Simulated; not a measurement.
Harmonic frequencies (cm⁻¹) at PBE0-D4/def2-TZVP from the program: 156, 218, 306, 415, 436, 560, 610, 799, 831, 916, 1446, 2268.

Question: Which molecule is it?
A. `CC(Cl)Br`
B. `[SiH2]1[SiH2]S1`
C. `O=C[O][GeH3]`
D. `FB1S[SiH]1F`

Answer: D.

Wall-clock times of runs on species here: PBE0-D4/def2-TZVP vibrational analysis (4 runs), 36 to 96 s each. They ran on 2 to 4 threads of Arm Neoverse V2 or Intel Xeon 6975P-C (where recorded). Some shared hosts; development build.
